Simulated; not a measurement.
Br IV, configuration [Ar] 3d10 4s2 4p2. Calculated with a radial shooting solver on a logarithmic mesh with Libxc functionals: scalar-relativistic Kohn-Sham, LDA (Slater exchange, Perdew-Zunger correlation), spin-polarised, spherical densities, point nucleus; open shells are filled with parallel spins first.

Normalised radial functions P(r) = r R(r), r in bohr:

```
   r/bohr * 3p down (the largest magnitude, 1.44, reaches the edge; | marks zero)
 0.002131                             *
 0.002442                             *
 0.002775                             *
 0.003179                             *
 0.003613                             *
  0.00414                             *
 0.004705                             *
  0.00539                             *
 0.006127                             *
 0.007019                             *
 0.007978                             |*
 0.009067                             |*
  0.01039                             |*
  0.01181                             |*
  0.01353                             |*
  0.01537                             | *
  0.01761                             | *
  0.02002                             |  *
  0.02293                             |  *
  0.02607                             |   *
  0.02986                             |    *
  0.03394                             |     *
  0.03889                             |      *
   0.0442                             |       *
  0.05023                             |         *
  0.05755                             |          *
  0.06541                             |           *
  0.07494                             |            *
  0.08517                             |             *
  0.09758                             |              *
   0.1109                             |             *
   0.1271                             |            *
   0.1444                             |          *
   0.1654                             |       *
    0.188                             |   *
   0.2137                            *|
   0.2448                      *      |
   0.2783                *            |
   0.3188           *                 |
   0.3624      *                      |
   0.4151   *                         |
   0.4718  *                          |
   0.5406   *                         |
   0.6144     *                       |
   0.7039        *                    |
      0.8            *                |
   0.9166                 *           |
    1.042                    *        |
    1.184                       *     |
    1.356                          *  |
    1.542                           * |
    1.766                            *|
    2.007                             *
      2.3                             *
    2.614                             *
    2.995                             *
    3.404                             *
      3.9                             *
    4.432                             *
    5.078                             *
    5.771                             *
```

3p down: eigenvalue -211.44 eV, 1 radial node at r = 0.207 bohr, <r> = 0.564 bohr, 90 % of the charge inside 0.862 bohr.

The run behind this took 0.21 s of wall time on one thread (processor not recorded).
